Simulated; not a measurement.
One change: `[NH2][Ta]([NH2])(=[S])[Cl]` becomes `[NH2][Ta]([NH2])([OH])=[S]`.

PBE0-D4/def2-TZVP geometries, multiplicity 1. Each molecule was computed in one conformer, which needn't be the lowest.

Elements past krypton have def2 core potentials.

```tsv
property	`[NH2][Ta]([NH2])(=[S])[Cl]`
ideal-gas entropy at 298 K and 1 bar (rigid rotor, harmonic PBE0-D4/def2-TZVP) / J/(mol·K)	385
HOMO–LUMO gap (ωB97M-V/def2-TZVPP) / eV	10.20
size of the dipole moment (B3LYP/def2-TZVPP) / D	4.43
LUMO energy (B3LYP/def2-TZVPP) / eV	-1.64
HOMO energy (ωB97M-V/def2-TZVPP) / eV	-9.59
HOMO–LUMO gap (PBE/def2-TZVPP) / eV	4.10
```

Question: What does the change do to each property? (Estimate.)

Answer: the program gave:
```json
{"property": "ideal-gas entropy at 298 K and 1 bar (rigid rotor, harmonic PBE0-D4/def2-TZVP) / J/(mol·K)", "`[NH2][Ta]([NH2])([OH])=[S]`": "388", "shift": "3"}
{"property": "HOMO–LUMO gap (ωB97M-V/def2-TZVPP) / eV", "`[NH2][Ta]([NH2])([OH])=[S]`": "10.56", "shift": "0.36"}
{"property": "size of the dipole moment (B3LYP/def2-TZVPP) / D", "`[NH2][Ta]([NH2])([OH])=[S]`": "3.31", "shift": "-1.12"}
{"property": "LUMO energy (B3LYP/def2-TZVPP) / eV", "`[NH2][Ta]([NH2])([OH])=[S]`": "-1.09", "shift": "0.55"}
{"property": "HOMO energy (ωB97M-V/def2-TZVPP) / eV", "`[NH2][Ta]([NH2])([OH])=[S]`": "-9.37", "shift": "0.22"}
{"property": "HOMO–LUMO gap (PBE/def2-TZVPP) / eV", "`[NH2][Ta]([NH2])([OH])=[S]`": "4.36", "shift": "0.26"}
```

With PBE0 the HOMO rises by 0.25 eV and the LUMO rises by 0.56 eV, so the gap widens by about 0.31 eV. PBE moves the HOMO by 0.27 eV and ωB97M-V by 0.22 eV. The zero-point energy changes by 29.2 kJ/mol with +3 modes. Dipoles are sizes alone; their direction can turn.

B3LYP here is the variant with VWN-RPA as its local correlation; programs differ in this.

Wall-clock times of runs on species here (9 to 10 atoms): PBE0-D4/def2-TZVPP single point (2 runs), 2.4 to 7 s each on 2 to 4 threads; B97M-V/def2-TZVPP single point (2 runs), 4.8 to 16 s each on 2 to 4 threads; PBE0-D4/def2-TZVP relaxation (2 runs), 19 to 20 s each on 2 to 4 threads, plus one NVIDIA H100 GPU for one of the runs; PBE0-D4/def2-TZVP vibrational analysis (2 runs), 81 to 83 s each on 2 to 4 threads, plus one NVIDIA H100 GPU for one of the runs. The processor was AMD EPYC 7R13 (where recorded). Some hosts and some GPUs were shared, so the times are rough. The program was a development build.
